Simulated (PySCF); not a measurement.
Screening by computed properties: pick the candidate that meets the target.

All species are isolated and taken at one optimised geometry (atoms past krypton carry core potentials, spin–orbit coupling is left out). Electronic properties by PySCF.

The conformers computed, where there is a choice (atom-mapped SMILES and torsion angles):
- `[F:1][CH2:2][c+:3]1[cH:4][cH:5]1`: F1–C2–C3–C4 1°
- `[CH3:1][N:2]([CH3:3])[c:4]1[cH:5][cH:6][n:7][cH:8][cH:9]1`: C1–N2–C4–C5 180°
- `[CH3:1][C:2]([CH3:3])([CH3:4])[P@@:5]1(=[O:6])[CH:7]=[C:8]1[F:9]`: C1–C2–P5–O6 58°
- `[CH:1]#[C:2][CH2:3][GeH2:4][O:5][SiH3:6]`: C2–C3–Ge4–O5 -179°, C3–Ge4–O5–Si6 -65°

Problem. Wanted: HOMO–LUMO gap above 11.8 eV (wB97X-D/def2-SVPD) and lowest singlet excitation above 8 eV (TDDFT wB97X-D/def2-SVPD), at PBE0-D3(BJ)/def2-SVP geometries. Which candidate meets both?
A. `CN(C)c1ccncc1`
B. `[CH3][Ga]([CH3])([CH3])<-[SH2]`
C. `[SnH4]`
D. `O([SiH3])C(C)C`
E. `c1[c+](CF)c1`

Solution. C. Computed values:
```csv
species,HOMO–LUMO gap,lowest singlet excitation
CN(C)c1ccncc1,9.44 eV,5.09 eV
[CH3][Ga]([CH3])([CH3])<-[SH2],10.08 eV,6.40 eV
c1[c+](CF)c1,11.66 eV,7.12 eV
O([SiH3])C(C)C,11.96 eV,7.28 eV
[SnH4],12.36 eV,8.24 eV
```

Problem. Wanted: lowest triplet excitation (Tamm–Dancoff) between 6 eV and 7 eV (TDA wB97X-D/def2-SVPD) and vertical ionisation energy above 9 eV (ΔSCF wB97X-D/def2-SVPD), at PBE0-D3(BJ)/def2-SVP geometries. Which candidate meets both?
A. `CN(C)c1ccncc1`
B. `FC[c+]1cc1`
C. `CC(C)(C)[P@@]1(=O)C=C1F`
D. `CS(C)(=O)=O`

Solution. B. Computed values:
```csv
species,lowest triplet excitation (Tamm–Dancoff),vertical ionisation energy
CN(C)c1ccncc1,4.14 eV,7.87 eV
CC(C)(C)[P@@]1(=O)C=C1F,5.00 eV,9.89 eV
FC[c+]1cc1,6.48 eV,18.13 eV
CS(C)(=O)=O,7.66 eV,10.75 eV
```

Problem. Wanted: HOMO energy below -14 eV (wB97X-D/def2-SVPD) and smallest rotational constant above 0.85 GHz (PBE0-D3(BJ)/def2-SVP), at PBE0-D3(BJ)/def2-SVP geometries. Which candidate meets both?
A. `[CH2]([GeH2][O][SiH3])C#C`
B. `FC[C+]1C=C1`
C. `CS(C)(=O)=O`
D. `CN(C)c1ccncc1`

Solution. B. Computed values:
| species | HOMO energy | smallest rotational constant |
| --- | --- | --- |
| FC[C+]1C=C1 | -17.28 eV | 2.899 GHz |
| CS(C)(=O)=O | -10.38 eV | 4.136 GHz |
| [CH2]([GeH2][O][SiH3])C#C | -9.36 eV | 0.773 GHz |
| CN(C)c1ccncc1 | -7.88 eV | 0.929 GHz |

Wall times: TDDFT wB97X-D/def2-SVPD (8 runs, 5 to 19 atoms), 6.4 s to 17 min each; PBE0-D3(BJ)/def2-SVP geometry optimisation (4 runs, 9 to 19 atoms), 32 s to 6 min each. They ran on one thread of various AMD EPYC, Arm Neoverse and Intel Xeon processors (where recorded). The times give a sense of scale, and aren't a controlled comparison. Some hosts were shared with other jobs, which can slow a run.
